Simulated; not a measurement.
Question: Species: Fr39+. Configuration: [Kr] 4d10 4f2. Calculated with a radial shooting solver on a logarithmic mesh with Libxc functionals: non-relativistic Kohn-Sham, PBE, spin-polarised, spherical densities, point nucleus; open shells are filled with parallel spins first (spin-orbit coupling, left out, can overturn this in heavy ions); relativity is left out, which matters for an element this heavy. Some entries of the table are withheld. Estimate them.

| orbital | occ. | eigenvalue (hartree) | r(max) (bohr) | <1/r> (bohr^-1) |
|---|---|---|---|---|
| 1s down | 1 | -3343.716 | 0.01154 | 86.44 |
| 1s up | 1 | -3343.716 | 0.01154 | 86.44 |
| 2s up | 1 | -620.5710 | 0.06257 | 20.44 |
| 2s down | 1 | -620.5622 | 0.06257 | 20.44 |
| 2p up | 3 | -601.0503 | 0.04846 | 20.48 |
| 2p down | 3 | -601.0453 | 0.04846 | 20.48 |
| 3s up | 1 | -195.7351 | 0.1693 | 8.066 |
| 3s down | 1 | -195.5776 | 0.1692 | 8.070 |
| 3p up | 3 | -186.4834 | 0.1588 | 8.023 |
| 3p down | 3 | -186.3418 | 0.1587 | 8.027 |
| 3d up | 5 | -169.2821 | 0.1242 | 7.949 |
| 3d down | 5 | -169.1829 | 0.1241 | 7.953 |
| 4s up | 1 | -84.21554 | 0.3587 | (1) |
| 4s down | 1 | -84.07645 | 0.3588 | (2) |
| 4p up | 3 | -80.01233 | 0.3542 | (3) |
| 4p down | 3 | -79.87087 | 0.3544 | (4) |
| 4d up | 5 | (5) | 0.3385 | 3.715 |
| 4d down | 5 | (6) | 0.3387 | 3.709 |
| 4f up | 2 | -62.55699 | 0.2793 | 3.535 |
| 4f down | 0 | -62.37032 | 0.2796 | 3.532 |

Answer: 
(1) 4s up <1/r> (bohr^-1): 3.885
(2) 4s down <1/r> (bohr^-1): 3.881
(3) 4p up <1/r> (bohr^-1): 3.827
(4) 4p down <1/r> (bohr^-1): 3.822
(5) 4d up eigenvalue (hartree): -72.37302
(6) 4d down eigenvalue (hartree): -72.22140

Run time: the run behind this took 0.16 s of wall time on one thread (processor not recorded).
